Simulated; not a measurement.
Values are calculated unless marked as measured or tabulated.
All-electron atom: the astatine ion At14+ in [Xe] 4f14 5d3. Code: a radial shooting solver on a logarithmic mesh with Libxc functionals. Model: Dirac Kohn-Sham, exchange-only PBE, spin-unpolarised, spherical densities, finite nucleus; open shells fill j = l - 1/2 first; Fermi nuclear charge, rms radius 5.5391 fm.

Spin-orbit splittings of the eigenvalues, e(l+1/2) - e(l-1/2), with zeta = 2 splitting/(2l+1) and mean radii in bohr:

| shell | occ. | splitting (eV) | zeta (eV) | <r> j=l-1/2 | <r> j=l+1/2 |
|---|---|---|---|---|---|
| 2p | 6 | 2600 | 1733 | 0.05196 | 0.06125 |
| 3p | 6 | 586.5 | 391.0 | 0.1559 | 0.1728 |
| 3d | 10 | 123.4 | 49.37 | 0.1497 | 0.1548 |
| 4p | 6 | 147.0 | 98.03 | 0.3626 | 0.3973 |
| 4d | 10 | 27.53 | 11.01 | 0.3984 | 0.4092 |
| 4f | 14 | 6.628 | 1.894 | 0.4099 | 0.4154 |
| 5p | 6 | 34.15 | 22.77 | 0.7962 | 0.8625 |
| 5d | 3 | 5.601 | 2.240 | 0.9532 | 0.9732 |

The run behind this took 0.16 s of wall time on one thread (processor not recorded).
